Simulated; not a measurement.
Results of a calculation; reference values are marked as such.
Spin polarisation of the 6d1 shell in Rf+. Start: [Rn] 5f14 6d(up 0.5, down 0.5) 7s2; electrons of 6d are moved from spin down to spin up, other shells keep equal spins. Level of theory: non-relativistic Kohn-Sham, TPSS, spin-polarised, spherical densities, point nucleus; meta-GGA in the generalised Kohn-Sham scheme (a radial shooting solver on a logarithmic mesh with Libxc functionals).

| moment (Bohr magnetons) | E - E(0) (eV) | e(6d up) (eV) | e(6d down) (eV) | 7s down minus up (eV) |
|---|---|---|---|---|
| 0 | 0.000 | -12.172 | -12.172 | 0.000 |
| 0.25 | -0.011 | -12.255 | -12.086 | 0.092 |
| 0.5 | -0.042 | -12.335 | -11.997 | 0.184 |
| 0.75 | -0.095 | -12.412 | -11.904 | 0.276 |
| 1 | -0.169 | -12.487 | -11.809 | 0.366 |

At moment 1 the spin-polarisation energy is -0.169 eV and the 6d exchange splitting 0.678 eV, that is 0.678 eV per Bohr magneton; E = -I m^2/4 would give I = 0.677 eV.

Run times: 5 timed runs behind this took 0.42 to 0.43 s of wall time each (median 0.42 s), on one thread (processor not recorded).
